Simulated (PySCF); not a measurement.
Work out the structure from these simulated measurements.

Formula: C5H9BF2.

| Quantity | Value |
| --- | --- |
| NMR, other nuclei | isotropic shieldings of nuclei other than C and H, by class: 73 (1 B), 230 (2 F) ppm [GIAO KT2/pcSseg-1] |
| Rotational structure | rotational constants A, B, C: 3.473, 1.146, 1.101 GHz [PBE0-D3(BJ)/def2-SVP] |
| 1H NMR | chemical shifts (computed TMS as zero) by class: 4.92 (1 H), 4.74 (1 H), 2.14 (2 H), 1.85 (3 H), 1.02 (2 H) ppm [GIAO KT2/pcSseg-1] |
| Couplings | largest of the computed one-bond spin–spin couplings (means over like bonds): 13C–1H +168.4, 13C–1H +163.2, 19F–11B -141.8 (×2), 13C–1H +132.9 (×3), 13C–1H +132.2 (×2), 13C–1H +125.2 (×2), 13C–11B +82.8, 13C–13C +78.7 Hz [B3LYP/pcJ-1, spin–dipole term left out for some pairs] |
| UV, first state | lowest singlet excitation: 7.06 eV (176 nm, f = 0.146) [TDDFT wB97X-D/def2-SVPD] |
| Valence photoelectron | vertical ionisation energy: 9.42 eV [ΔSCF wB97X-D/def2-SVPD] |
| 13C NMR | chemical shifts (computed TMS as zero) by class: 148.0 (1 C), 105.1 (1 C), 33.8 (1 C), 26.7 (1 C), 11.3 (1 C) ppm [GIAO KT2/pcSseg-1] |
| Triplet | lowest triplet excitation (Tamm–Dancoff): 4.48 eV [TDA wB97X-D/def2-SVPD] |
| Polarisability | 73.7 au [wB97X-D/def2-SVPD] |

The electronic properties come from PySCF, for the isolated species, density fitting. Levels stand in brackets. Geometry: PBE0-D3(BJ)/def2-SVP, one conformer, isolated molecule. Each NMR value is the plain mean over a class of atoms that symmetry, rotation or inversion makes alike.

Question: Give a SMILES that accounts for the data.

Answer: Numbering: `[CH2:1]=[C:2]([CH3:3])[CH2:4][CH2:5][B:6]([F:7])[F:8]`. 5 carbons fall into 5 classes; from least to most shielded: fully substituted alkene carbon [C2] (148.0 ppm), terminal =CH2 carbon [C1] (105.1 ppm), allylic carbon [C4] (33.8 ppm), allylic carbon [C3] (26.7 ppm), sp3 carbon bound to boron [C5] (11.3 ppm). Hydrogen classes from least to most shielded: 1 H on a terminal =CH2 carbon, C1 (4.92 ppm), 1 H on a terminal =CH2 carbon, C1 (4.74 ppm), 2 H on an allylic carbon, C4 (2.14 ppm), 3 H on an allylic carbon, C3 (1.85 ppm), 2 H on an sp3 carbon bound to boron, C5 (1.02 ppm). The other shieldings belong to: 73 ppm, three-coordinate boron [B6]; 230 ppm, boron-bound fluorine [F7/F8]. The couplings run between: +168.4 Hz, terminal =CH2 carbon [C1] and its hydrogen; +163.2 Hz, terminal =CH2 carbon [C1] and its hydrogen; -141.8 Hz, boron-bound fluorine [F7] and three-coordinate boron [B6] (with 1 like pair); +132.9 Hz, allylic carbon [C3] and its hydrogen (with 2 like pairs); +132.2 Hz, allylic carbon [C4] and its hydrogen (with 1 like pair); +125.2 Hz, sp3 carbon bound to boron [C5] and its hydrogen (with 1 like pair); +82.8 Hz, sp3 carbon bound to boron [C5] and three-coordinate boron [B6]; +78.7 Hz, terminal =CH2 carbon [C1] and fully substituted alkene carbon [C2]. The first electron is taken from the HOMO, whose largest Löwdin shares are 0.39 on the terminal =CH2 carbon, 0.33 on the fully substituted alkene carbon and 0.06 on each of 2 atoms of one kind (allylic carbon). The optimised geometry has point group C1 and is an asymmetric top. Structure: `C=C(C)CCB(F)F`. Computed isomers that give other values at the same levels: `FB(F)CCC1CC1` (13C chemical shifts (computed TMS as zero) by class: 32.9 (1 C), 15.4 (1 C), 14.3 (1 C), 6.3 (2 C) ppm). The assignments are read from this structure; whether some other isomer fits the data as well wasn't checked.

Conformer computed: `[CH2:1]=[C:2]([CH3:3])[CH2:4][CH2:5][B:6]([F:7])[F:8]`: C1–C2–C4–C5 4°, C2–C4–C5–B6 60°, C4–C5–B6–F7 42°.

Wall times with 17 atoms in the input: KT2/pcSseg-1 NMR shielding (2 runs), 26 to 32 s each; PBE0-D3(BJ)/def2-SVP geometry optimisation, 1.9 min; B3LYP/pcJ-1 indirect spin-spin coupling, 2.3 min; TDDFT wB97X-D/def2-SVPD, 2.4 min. They ran on one thread of Arm Neoverse V2. Each time covers all that its run computed. The hosts were shared, so the times are rough.
